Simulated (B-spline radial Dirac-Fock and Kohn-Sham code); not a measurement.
In the model described below, an N6 (4f5/2) vacancy in the Cf⁵⁺ ion, configuration 1s2 2s2 2p6 3s2 3p6 3d10 4s2 4p6 4d10 4f14 5s2 5p6 5d10 5f7 6s2 6p6, lives for 1.2 fs, which corresponds to a natural width of 0.530 eV. Out of 1000 such holes, about 0.42 decay by emitting a photon and the rest by ordinary Auger emission. The strongest X-ray line is N6-O4 at 400.7 eV, with 94 % of the radiative rate. The strongest electron group is N6-O5O6 near 320 eV, with 16 % of the non-radiative rate.

The computed values come from a B-spline atomic structure program: a relativistic independent-particle model: LDA orbitals of the hole state, radiative multipoles to third order, Auger rates from the Coulomb interaction with a continuum orbital, Dirac-Fock energies.
